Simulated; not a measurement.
Ideal-gas functions of CH₃BBrClSi, SMILES `ClB1[SiH2]C1Br` at 500 K and 1 bar, from a frequency run at PBE0-D4/def2-TZVP.

Molar mass 169.29 g/mol, point group C1 (symmetry number 1), electronic degeneracy 1, moments of inertia 214.711, 442.09, 633.985 u Å². Harmonic wavenumbers (cm⁻¹, unscaled): 78, 138, 180, 364, 435, 459, 497, 560, 605, 717, 745, 885, 930, 1112, 1310, 2235, 2264, 3111.

Use S(trans) = R[1.5 ln M + 2.5 ln T − 1.1517]; rotational temperatures θ = 24.2544 K / I; S(rot) = R[ln(√π/σ · √(T³/θAθBθC)) + 1.5]; for each mode x = 1.438777 ν̃/T, S = R[x/(eˣ − 1) − ln(1 − e⁻ˣ)] and H = RT x/(eˣ − 1); 1 cm⁻¹ = 0.0119627 kJ/mol; R = 8.31446 J/(mol·K).

Question: By hand: the entropy, in J/(mol·K).

Answer: Translation 183.6. Rotation: θ = 0.113, 0.0549, 0.0383 K, giving 129.4. Vibration, mode by mode: 20.75, 16.05, 13.88, 8.30, 6.97, 6.58, 6.01, 5.19, 4.68, 3.63, 3.40, 2.48, 2.24, 1.48, 0.93, 0.10, 0.09, 0.01, in all 102.8. Electronic 0.0. Sum 415.8 J/(mol·K).

Question: By hand: H − E and G − E in kJ/mol, counted from the electronic energy.

Answer: Zero-point energy ½ × 16625 × 0.0119627 = 99.4; thermal vibration 27.0; translation, rotation and pV give 4 RT = 16.6. H − E = 143.0 kJ/mol, and G − E = 143.0 − 500 × 415.8/1000 = -64.9 kJ/mol.

Vibration gives 25 % of the entropy, 36.8 J/(mol·K) of it from the modes under 150 cm⁻¹: soft modes count most, and the harmonic formula is weakest for them. The sum counts one conformer and one mirror image; others add a mixing term.

Wall times of runs on this molecule (8 atoms): PBE0-D4/def2-TZVP relaxation, 96 s; PBE0-D4/def2-TZVP vibrational analysis, 6 min. They ran on 4 threads (processor not recorded). The program was a development build.
